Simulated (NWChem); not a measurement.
System: B2H6; SMILES of its parts B.B

Here is an NWChem input.

```
start job
memory heap 200 mb stack 900 mb global 1100 mb
geometry units angstroms noautoz
  B      0.000000     0.884514     0.000000
  B      0.000000    -0.884514     0.000000
  H      0.000000     0.000000     0.975769
  H      1.040852     1.462766     0.000000
  H     -1.040852     1.462766     0.000000
  H      0.000000     0.000000    -0.975769
  H      1.040852    -1.462766     0.000000
  H     -1.040852    -1.462766     0.000000
end
basis spherical
  B library aug-cc-pvdz
  H library aug-cc-pvdz
end
dft
  xc b3lyp
  iterations 150
end
tddft
  cis
  nroots 6
  notriplet
end
task tddft energy
```

The geometry was optimised at B3LYP/6-31G* (spherical d).

Vertical excitations in the gas phase.

### Question
What results follow from this input? (B3LYP/aug-cc-pVDZ, TDA.) Quantities: basis functions; lowest excitation, singlet (eV); oscillator strength of that lowest state; orbital gap (eV).

### Answer
- number of basis functions = 100
- lowest excitation, singlet (eV) = 6.51
- oscillator strength of that lowest state = 0.000
- orbital gap (eV) = 7.86
